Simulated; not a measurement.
Computed with an electronic-structure code on PBE0-D4/def2-TZVP structures; ΔE is electronic, products minus reactants. CCSD(T)/CBS adds triple-zeta CCSD(T) − MP2 to the extrapolated MP2 energy (def2 sets, frozen cores). Functionals use def2-TZVPP. One conformer a species, not always the lowest.

Consider the ligand exchange at the Si–N bond: `C=N[SiH2]N[SiH3]` + `CCO` → `CCO[SiH3]` + `C=N[SiH2]N`.

```
           species  r2SCAN0-D4 energy (Eh)
`C=N[SiH2]N[SiH3]`              -731.36126
             `CCO`              -154.99795
       `CCO[SiH3]`              -445.70471
      `C=N[SiH2]N`              -440.66740
```

**Question.** Work out ΔE.

**Answer.** ΔE = (-445.70471) + (-440.66740) − (-731.36126) − (-154.99795) = -0.01290 Eh = -33.9 kJ/mol. CCSD(T)/CBS gives -33.3 kJ/mol.

Largest T1 diagnostic among the species: 0.012.

At CCSD(T), def2-SVP lies +5.0 kJ/mol from the extrapolated value and def2-TZVPP +0.1 kJ/mol. The D4 term adds +3.5 kJ/mol with B3LYP and +2.0 kJ/mol with PBE0; it sums over pairs of atoms, weighted by their polarisabilities, and B3LYP, whose exchange is more repulsive, gets the larger term.

B3LYP here is the variant with VWN-RPA as its local correlation; programs differ in this.

Wall times of runs on species here (9 to 13 atoms): PBE0-D4/def2-TZVPP single point (4 runs), 2.2 to 4.4 s each; PBE0-D4/def2-TZVP vibrational analysis (4 runs), 63 s to 3.5 min each. They ran on 2 to 4 threads of various Arm Neoverse and Intel Xeon processors (where recorded). Some hosts were shared, so the times are rough. The program was a development build.
